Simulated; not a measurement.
Reaction (substitution at a C–B bond): `NCB(N)O` + `O=CO` → `NCOC=O` + `NBO`

Calculated with an electronic-structure code (gas phase, PBE0-D4/def2-TZVP geometries, no zero-point term in ΔE). CCSD(T)/CBS is the MP2 limit (def2-TZVPP, def2-QZVPP) plus CCSD(T) − MP2 in def2-TZVPP, frozen cores. This one scheme is used for every species. Functionals use def2-TZVPP. One conformer a species, not always the lowest.

Question: Is it downhill or uphill in electronic energy at CCSD(T)/CBS, and by how much? (Best estimate.)

Answer: The calculation gave: Uphill: ΔE = +0.53 eV.

Question: What do these levels give: PBE0-D4, ωB97X-V, ωB97M-V, PBE0, HF/CBS(def2), CCSD/CBS(def2)? (An estimate is asked.)

Answer: Computed: PBE0-D4 0.54, ωB97X-V 0.47, ωB97M-V 0.52, PBE0 0.52, HF/CBS(def2) 0.34, CCSD/CBS(def2) 0.52 eV.

Largest T1 diagnostic among the species: 0.016.

The D4 term adds +0.03 eV with B3LYP and +0.02 eV with PBE0; it sums over pairs of atoms, weighted by their polarisabilities, and B3LYP, whose exchange is more repulsive, gets the larger term. In def2-TZVPP, CCSD(T) changes the Hartree–Fock value by +0.16 eV (the triples alone add +0.00 eV) and MP2 changes it by +0.19 eV.

B3LYP here is the variant with VWN-RPA as its local correlation; programs differ in this.

Wall times of runs on species here (5 to 12 atoms): PBE0-D4/def2-TZVPP single point (4 runs), 1.6 to 2.4 s each on 2 to 4 threads; CCSD(T)/def2-QZVPP single point (2 runs), 6.5 s to 8 min each on 2 threads, plus one NVIDIA H100 GPU for one of the runs. They ran on various AMD EPYC and Arm Neoverse processors (where recorded). Some hosts and some GPUs were shared, and the program was a development build.
